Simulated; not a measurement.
All-electron atom: At3+ in [Xe] 4f14 5d9.5 6s2 6p2.5 (fractional occupations, a model configuration).

All-electron calculation, scalar-relativistic Kohn-Sham, BLYP, spin-unpolarised, spherical densities, finite nucleus; Fermi nuclear charge, rms radius 5.5391 fm. Program: a radial shooting solver on a logarithmic mesh with Libxc functionals.

Energy parts (eV):
part                       energy
total                  -622005.52
kinetic                 710130.31
electron-nucleus      -1555370.10
Hartree                 234417.50
exchange-correlation    -11183.23

Orbitals (lengths in bohr, moments of r in powers of bohr; <r^-3> diverges for s and p1/2):
orbital  occ.  eigenvalue (eV)  <r^-3>
1s          2        -95899.97       -
2s          2        -17415.67       -
2p          6        -14824.22   34180
3s          2        -4274.853       -
3p          6        -3539.264    8039
3d         10        -2821.470   952.8
4s          2        -1032.367       -
4p          6        -791.3410    2019
4d         10        -522.4686   213.7
4f         14        -228.2912   45.03
5s          2        -219.7075       -
5p          6        -149.8766   413.3
5d        9.5         -71.9727   31.87
6s          2         -48.4483       -
6p        2.5         -33.1355   59.86

The highest occupied level is 6p at -33.136 eV. The density falls to 0.001 e/bohr^3 at r = 3.81 bohr. The electron density at the nucleus is 3.809e+06 e/bohr^3 (large components only).

Run time: the calculation behind this took 0.16 s of wall time on one thread (processor not recorded).
